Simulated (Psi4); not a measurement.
C$_{4}$H$_{11}$As, charge -1, doublet, at the geometry of the source list (a state made from the parent by changing its charge; the spin is typed, not shown lowest) (a gas-phase anion, which may not be bound at this level); REVPBE/STO-3G (Psi4 1.11).

Input for Psi4:
```
memory 2 GB

molecule mol {
-1 2
  C    -0.087400    1.168800    0.761600
  C     0.008200   -0.094900   -0.083600
  C    -0.105000   -1.324500    0.813300
  C    -1.109400   -0.107100   -1.122300
  As    1.773000   -0.196900   -1.066200
  H    -1.037600    1.200900    1.296900
  H    -0.022600    2.058900    0.133800
  H     0.717700    1.202800    1.496600
  H    -0.025700   -2.240600    0.222600
  H    -1.055400   -1.335100    1.343900
  H     0.698400   -1.327200    1.552400
  H    -1.060600   -1.016300   -1.727100
  H    -1.019500    0.754200   -1.789500
  H    -2.088800   -0.067000   -0.641700
  H     1.818900    1.275200   -1.361100
  H     2.595800    0.048900    0.170400
}

set basis sto-3g
set reference uks

energy('revpbe')
print_variables()
```

It wrote (shortened):

```
   => Loading Basis Set <=

    Name: STO-3G
    Role: ORBITAL
    Keyword: BASIS

         ---------------------------------------------------------
                                   SCF
               by Justin Turney, Rob Parrish, Andy Simmonett
                          and Daniel G. A. Smith
                              UKS Reference
         ---------------------------------------------------------

  ==> Geometry <==

    Molecular point group: c1
    Full point group: C1

    Geometry (in Angstrom), charge = -1, multiplicity = 2:

       Center              X                  Y                   Z               Mass
    ------------   -----------------  -----------------  -----------------  -----------------
         C           -0.959213053073     1.306743010545     1.319409478817    12.000000000000
         C           -0.863613053073     0.043043010545     0.474209478817    12.000000000000
         C           -0.976813053073    -1.186556989455     1.371109478817    12.000000000000
         C           -1.981213053073     0.030843010545    -0.564490521183    12.000000000000
         AS           0.901186946927    -0.058956989455    -0.508390521183    74.921594570000
         H           -1.909413053073     1.338843010545     1.854709478817     1.007825032230
         H           -0.894413053073     2.196843010545     0.691609478817     1.007825032230
         H           -0.154113053073     1.340743010545     2.054409478817     1.007825032230
         H           -0.897513053073    -2.102656989455     0.780409478817     1.007825032230
         H           -1.927213053073    -1.197156989455     1.901709478817     1.007825032230
         H           -0.173413053073    -1.189256989455     2.110209478817     1.007825032230
         H           -1.932413053073    -0.878356989455    -1.169290521183     1.007825032230
         H           -1.891313053073     0.892143010545    -1.231690521183     1.007825032230
         H           -2.960613053073     0.070943010545    -0.083890521183     1.007825032230
         H            0.947086946927     1.413143010545    -0.803290521183     1.007825032230
         H            1.723986946927     0.186843010545     0.728209478817     1.007825032230

  Running in c1 symmetry.

  Rotational constants: A =      0.14797  B =      0.06509  C =      0.06502 [cm^-1]
  Rotational constants: A =   4435.96090  B =   1951.33750  C =   1949.37084 [MHz]
  Nuclear repulsion =  368.309166842022023

  Charge       = -1
  Multiplicity = 2
  Electrons    = 69
  Nalpha       = 35
  Nbeta        = 34

  ==> Algorithm <==

  SCF Algorithm Type is DF.
  DIIS enabled.
  MOM disabled.
  Fractional occupation disabled.
  Guess Type is SAD.
  Energy threshold   = 1.00e-06
  Density threshold  = 1.00e-06
  Integral threshold = 1.00e-12

  ==> Primary Basis <==

  Basis Set: STO-3G
    Blend: STO-3G
    Number of shells: 31
    Number of basis functions: 49
    Number of Cartesian functions: 50
    Spherical Harmonics?: true
    Max angular momentum: 2

  ==> DFT Potential <==

   => LibXC <=

    Version 7.1.2
    S. Lehtola, C. Steigemann, M. J. T. Oliveira, and M. A. L. Marques,  SoftwareX 7, 1–5 (2018) (10.1016/j.softx.2017.11.002)

   => Composite Functional: REVPBE <=

    revPBE GGA Exchange-Correlation Functional

    Y. Zhang and W. Yang, Phys. Rev. Lett. 80, 890, 1998

    Deriv               =              1
    GGA                 =           TRUE
    Meta                =          FALSE

    Exchange Hybrid     =          FALSE
    MP2 Hybrid          =          FALSE

   => Exchange Functionals <=

    1.0000   XC_GGA_X_PBE_R

   => Correlation Functionals <=

    1.0000     XC_GGA_C_PBE

   => LibXC Density Thresholds  <==

    XC_GGA_C_PBE:  1.00E-12
    XC_GGA_X_PBE_R:  1.00E-15

   => Molecular Quadrature <=

    Radial Scheme          =       TREUTLER
    Pruning Scheme         =           NONE
    Nuclear Scheme         =       TREUTLER

    Blocking Scheme        =         OCTREE
    BS radius alpha        =              1
    Pruning alpha          =              1
    Radial Points          =             75
    Spherical Points       =            302
    Total Points           =         335766
    Total Blocks           =           2530
    Max Points             =            256
    Max Functions          =             46
    Weights Tolerance      =       1.00E-15

   => Loading Basis Set <=

    Name: (STO-3G AUX)
    Role: JKFIT
    Keyword: DF_BASIS_SCF

  ==> Integral Setup <==

  SCF_SUBTYPE=INCORE selected. In-core MEM_DF algorithm will be used.
  Using in-core AOs.

  ==> MemDFJK: Density-Fitted J/K Matrices <==

    J tasked:                   Yes
    K tasked:                    No
    wK tasked:                   No
    Algorithm:                 Core
    Schwarz Cutoff:           1E-12
    Mask sparsity (%):       4.1649
    Fitting Condition:        1E-10

   => Auxiliary Basis Set <=

  Basis Set: (STO-3G AUX)
    Blend: DEF2-UNIVERSAL-JKFIT
    Number of shells: 226
    Number of basis functions: 764
    Number of Cartesian functions: 947
    Spherical Harmonics?: true
    Max angular momentum: 5

  Minimum eigenvalue in the overlap matrix is 2.0342888541E-01.
  Reciprocal condition number of the overlap matrix is 7.8036965162E-02.
    Using symmetric orthogonalization.

  ==> Pre-Iterations <==

  SCF Guess: Superposition of Atomic Densities via on-the-fly atomic UHF (no occupation information).

   -------------------------
    Irrep   Nso     Nmo
   -------------------------
     A         49      49
   -------------------------
    Total      49      49
   -------------------------

  ==> Iterations <==

                           Total Energy        Delta E     RMS |[F,P]|

   @DF-UKS iter SAD: -2363.47164180914842   -2.36347e+03   0.00000e+00
   @DF-UKS iter   1: -2366.93409000962174   -3.46245e+00   1.12417e-02 DIIS/ADIIS
   @DF-UKS iter   2: -2366.75762665160028    1.76463e-01   1.23343e-02 DIIS/ADIIS
   @DF-UKS iter   3: -2367.20972181518573   -4.52095e-01   2.65569e-03 DIIS/ADIIS
   @DF-UKS iter   4: -2367.22144766610973   -1.17259e-02   1.13588e-03 DIIS/ADIIS
   @DF-UKS iter   5: -2367.22365151554368   -2.20385e-03   1.36778e-04 DIIS/ADIIS
   @DF-UKS iter   6: -2367.22369093237421   -3.94168e-05   3.22241e-05 DIIS
   @DF-UKS iter   7: -2367.22369361489837   -2.68252e-06   2.01426e-05 DIIS
   @DF-UKS iter   8: -2367.22369425569696   -6.40799e-07   7.65440e-06 DIIS
   @DF-UKS iter   9: -2367.22369435800465   -1.02308e-07   1.25070e-06 DIIS
   @DF-UKS iter  10: -2367.22369436134932   -3.34467e-09   4.69874e-07 DIIS
  Energy and wave function converged.

  ==> Post-Iterations <==

   Electrons on quadrature grid:
      Nalpha   =   34.9998705384 ; deviation = -1.295e-04
      Nbeta    =   33.9998746437 ; deviation = -1.254e-04
      Ntotal   =   68.9997451821 ; deviation = -2.548e-04

   @Spin Contamination Metric:   1.069242825E-03
   @S^2 Expected:                7.500000000E-01
   @S^2 Observed:                7.510692428E-01
   @S   Expected:                5.000000000E-01
   @S   Observed:                5.000000000E-01

    Orbital Energies [Eh]
    ---------------------

    Alpha Occupied:

[...]
    Alpha Virtual:

[...]
    Beta Occupied:

[...]
      34A      0.164349

    Beta Virtual:

[...]
    Final Occupation by Irrep:
              A
    DOCC [    34 ]
    SOCC [     1 ]
    NA   [    35 ]
    NB   [    34 ]

  @DF-UKS Final Energy: -2367.22369436134932

   => Energetics <=

    Nuclear Repulsion Energy =            368.3091668420220230
    One-Electron Energy =               -4061.2832398242098861
    Two-Electron Energy =                1435.7404603134468744
    DFT Exchange-Correlation Energy =    -109.9900816926081291
    Empirical Dispersion Energy =           0.0000000000000000
    VV10 Nonlocal Energy =                  0.0000000000000000
    Total Energy =                      -2367.2236943613493168

  UHF NO Occupations:
  HONO-2 :   33  A 1.9999233
  HONO-1 :   34  A 1.9997229
  HONO-0 :   35  A 1.0000000
  LUNO+0 :   36  A 0.0002771
  LUNO+1 :   37  A 0.0000767
  LUNO+2 :   38  A 0.0000623
  LUNO+3 :   39  A 0.0000552

Computation Completed

Properties will be evaluated at   0.000000,   0.000000,   0.000000 [a0]

Properties computed using the SCF density matrix

 Multipole Moments:

 ------------------------------------------------------------------------------------
     Multipole            Electronic (a.u.)      Nuclear  (a.u.)        Total (a.u.)
 ------------------------------------------------------------------------------------

 L = 1.  Multiply by 2.5417464519 to convert [e a0] to [Debye]
 Dipole X            :         16.7908217          -17.0364245           -0.2456028
 Dipole Y            :         -2.4340437            2.4394942            0.0054505
 Dipole Z            :        -10.5675061           10.6913987            0.1238926
 Magnitude           :                                                    0.2751360

 ------------------------------------------------------------------------------------

  Variable Map:
  ----------------------------------------------------------------------------
[...]
  Array Variable Map:
  ----------------------------------------------------------------------------
[...]
[...]
```
